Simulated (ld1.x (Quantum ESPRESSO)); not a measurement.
# Logarithmic derivatives: chromium, TM

- Element: chromium (Cr)
- Generator: ld1.x (Quantum ESPRESSO) 7.5
- Type: norm-conserving Troullier–Martins (Kleinman–Bylander form)
- Functional: PBE
- Relativity: scalar-relativistic
- Frozen core: [Ne]
- Valence charge: 14
- Reference configuration: 3s2 3p6 3d5 4s1 4p0
- Partial waves: 3s (bound): rc 0.90 bohr; 3p (bound): rc 1.20 bohr; 3d (bound): rc 1.00 bohr; 4f channel at 0.25 Ry: rc 1.15 bohr
- Local potential: all-electron potential smoothed inside 1.00 bohr (lloc = -1)
- Core correction: none

Occupied shells without a wave of their own: 4s. They enter only through the test configuration that unscreens the potential.

The phase is arctan(r·u′/u) with u = r·R(r), unwrapped; energies in Ry, scanned from -7 to 5 Ry. A pole is an energy at which the radial function vanishes at the test radius. The pseudo phase is shifted by a multiple of π to meet the all-electron one at the reference energy, and phase errors are pseudo minus all-electron; the curves can meet again beyond the range given. Levels narrower than the energy grid can be missing from the lists of poles.

Question: For each channel, where are the poles, and over which energies does the pseudopotential scatter like the atom?

Answer:

| channel | radius (bohr) | reference energy (Ry) | poles, all-electron | poles, pseudo | unbroken range about the reference energy with phases within 0.05 rad | phase error 1 Ry above the reference energy (rad) |
| --- | --- | --- | --- | --- | --- | --- |
| s | 1.30 | -5.44 | -3.04 | -3.06 | below 4.3 | -0.001 |
| p | 1.30 | -3.34 | -0.62 | -0.64 | the whole range | -0.000 |
| d | 1.30 | -0.21 | 2.73 | 2.76 | the whole range | +0.001 |
| f | 1.30 | 0.25 | none | none | the whole range | +0.000 |

Phases in the p channel:

| E (Ry) | all-electron | pseudo |
| --- | --- | --- |
| -7.00 | 1.074 | 1.072 |
| -6.48 | 1.002 | 1.000 |
| -5.96 | 0.894 | 0.892 |
| -5.44 | 0.721 | 0.718 |
| -4.92 | 0.418 | 0.415 |
| -4.40 | -0.083 | -0.085 |
| -3.88 | -0.642 | -0.642 |
| -3.36 | -1.019 | -1.019 |
| -2.84 | -1.235 | -1.236 |
| -2.32 | -1.366 | -1.366 |
| -1.80 | -1.452 | -1.452 |
| -1.28 | -1.513 | -1.514 |
| -0.76 | -1.560 | -1.561 |
| -0.24 | -1.597 | -1.599 |
| 0.28 | -1.629 | -1.631 |
| 0.80 | -1.657 | -1.659 |
| 1.32 | -1.681 | -1.685 |
| 1.84 | -1.705 | -1.709 |
| 2.36 | -1.727 | -1.733 |
| 2.88 | -1.750 | -1.756 |
| 3.40 | -1.772 | -1.780 |
| 3.92 | -1.796 | -1.806 |
| 4.44 | -1.820 | -1.833 |
| 4.96 | -1.847 | -1.864 |

Time and hardware: the run behind this needed 2.1 s of wall time on one thread (processor not recorded).
